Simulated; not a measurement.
Cost and result for the atomization energy of `C/N=C\[SiH3]` (11 atoms, 10 bonds).

```xyz
11

C    -1.276    0.889    0.561
N     0.053    1.397    0.363
C     0.958    0.627   -0.072
Si    0.824   -1.216   -0.535
H    -1.557    1.035    1.608
H    -1.973    1.482   -0.037
H    -1.408   -0.173    0.306
H     1.945    1.086   -0.198
H    -0.149   -1.433   -1.639
H     0.413   -2.044    0.630
H     2.171   -1.650   -0.985
```

The species carries charge 0 and has multiplicity 1. All single points use the PBE0-D4/def2-TZVP geometry. Program: an electronic-structure code. All runs use 2 threads of an Arm Neoverse V1 on a shared host. Times are those of one run each, without the atoms' runs, and a repeat can differ threefold. Electronic energies, without spin–orbit coupling; frozen cores. CCSD(T)/CBS adds CCSD(T) − MP2 in def2-TZVPP to the MP2 limit, and its time is that of the two runs behind it. T1 = 0.012; the RHF reference is unstable towards UHF. B3LYP takes the VWN-RPA correlation (the form of Gaussian; ORCA's B3LYP/G). HSE06 is the plane-wave form, built on full-range PBE exchange.

CCSD(T)/CBS is a level of theory with its own doubt, some kJ/mol a heavy atom from the limit and from the frozen cores, so smaller differences don't rank the functionals.

```
                             level  functions  wall time
                PBE0-D4/def2-TZVPP        233      3.8 s
               HSE06-D4/def2-TZVPP        233      4.1 s
           CAM-B3LYP-D4/def2-TZVPP        233      4.7 s
                  CCSD(T)/def2-SVP         95      4.7 s
 B3LYP-D4/def2-TZVPP (with forces)        233      6.5 s
r2SCAN-D4/def2-TZVPP (with forces)        233      7.5 s
               PBE-QIDH/def2-TZVPP        233        8 s
                 B2PLYP/def2-TZVPP        233      8.5 s
                 B97M-V/def2-TZVPP        233       15 s
  ωB97M-V/def2-TZVPP (with forces)        233       17 s
                    MP2/def2-QZVPP        451       33 s
                CCSD(T)/def2-TZVPP        233    8.3 min
                 CCSD(T)/CBS(def2)          –    8.9 min
```

(1) What atomization energy does each give, and how far from CCSD(T)/CBS? (An estimate is asked.)

Answers

(1) Computed: 
```tsv
level	atomization (kcal/mol)	difference from CCSD(T)/CBS	per bond
PBE0-D4/def2-TZVPP	936.8	1.3	0.1
HSE06-D4/def2-TZVPP	937.5	2.0	0.2
CAM-B3LYP-D4/def2-TZVPP	942.4	6.9	0.7
CCSD(T)/def2-SVP	885.6	-49.9	-5.0
B3LYP-D4/def2-TZVPP (with forces)	940.9	5.4	0.5
r2SCAN-D4/def2-TZVPP (with forces)	935.2	-0.3	0.0
PBE-QIDH/def2-TZVPP	926.7	-8.8	-0.9
B2PLYP/def2-TZVPP	927.8	-7.7	-0.8
B97M-V/def2-TZVPP	938.1	2.6	0.3
ωB97M-V/def2-TZVPP (with forces)	939.3	3.8	0.4
MP2/def2-QZVPP	930.9	-4.6	-0.5
CCSD(T)/def2-TZVPP	911.4	-24.1	-2.4
CCSD(T)/CBS(def2)	935.5	0.0	0.0
```

Leaving LDA and LC-ωPBE aside and taking each functional with its dispersion term where it has one, the values, not all of them listed here, spread over 38.7 kcal/mol, from BHLYP-D4 to PBE-D4. LDA lies +115.1 kcal/mol from PBE without D4, its usual overbinding. At CCSD(T), def2-SVP lies −49.9 kcal/mol from the extrapolated value and def2-TZVPP −24.2 kcal/mol: correlation converges slowly with the basis, and small sets miss more of it in the bonded molecule than in its fragments. From PBE to PBE0 (25 % exact exchange), in def2-TZVPP and without D4, the atomization energy moves by −15.6 kcal/mol: exact exchange takes away binding that semilocal exchange gives to molecules.
